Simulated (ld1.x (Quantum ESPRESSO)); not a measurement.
Fe PAW: all-electron and pseudo phase curves

Fe (Z = 26), PAW, made with ld1.x (Quantum ESPRESSO) 7.5 (BLYP, scalar-relativistic). Core [Ar], reference 3d6 4s1.5 4p0 (charge +0.5). Waves: 4s (bound): rcut 1.90, rcutus 2.20 bohr; 4s channel at 0.8 Ry: rcut 1.90, rcutus 2.20 bohr; 4p (bound, empty): rcut 3.40, rcutus 3.70 bohr; 4p channel at 0.25 Ry: rcut 3.40, rcutus 3.70 bohr; 3d (bound): rcut 1.15, rcutus 1.60 bohr; 3d channel at -0.25 Ry: rcut 1.15, rcutus 1.60 bohr. Local part: all-electron potential smoothed inside 2.70 bohr (lloc = -2). Core correction: Bessel-smoothed model core inside 1.50 bohr. Augmentation charge: BESSEL, radius 1.15 bohr.

The phase is arctan(r·u′/u) with u = r·R(r), unwrapped; energies in Ry, scanned from -3 to 5 Ry. A pole is an energy at which the radial function vanishes at the test radius. The pseudo phase is shifted by a multiple of π to meet the all-electron one at the reference energy, and phase errors are pseudo minus all-electron; the curves can meet again beyond the range given. Levels narrower than the energy grid can be missing from the lists of poles.

Problem. For each channel, where are the poles, and over which energies does the pseudopotential scatter like the atom?

Solution.

```tsv
channel	radius (bohr)	reference energy (Ry)	poles, all-electron	poles, pseudo	unbroken range about the reference energy with phases within 0.05 rad	phase error 1 Ry above the reference energy (rad)
s	4.00	-0.64	-0.38, 2.53	-0.38, 2.52	below 3.9	-0.000
p	4.00	-0.31	0.19, 3.17	0.19, 2.73	below 1.2	-0.001
d	4.00	-0.84	-0.83, 1.22, 4.31	-0.83, 1.22, 4.52	below 2.3	+0.000
```

Phases in the p channel:

```tsv
E (Ry)	all-electron	pseudo
-3.00	1.415	1.415
-2.52	1.398	1.397
-2.04	1.373	1.372
-1.56	1.332	1.332
-1.08	1.249	1.248
-0.60	0.903	0.903
-0.12	-1.296	-1.296
0.36	-1.642	-1.642
0.84	-1.827	-1.829
1.32	-2.434	-2.531
1.80	-4.266	-4.361
2.28	-4.565	-4.617
2.76	-4.662	-4.718
3.24	-4.720	-4.806
3.72	-4.770	-4.987
4.20	-4.832	-6.744
4.68	-4.953	-7.641
```

The calculation behind this needed 1.9 s of wall time on one thread (processor not recorded).
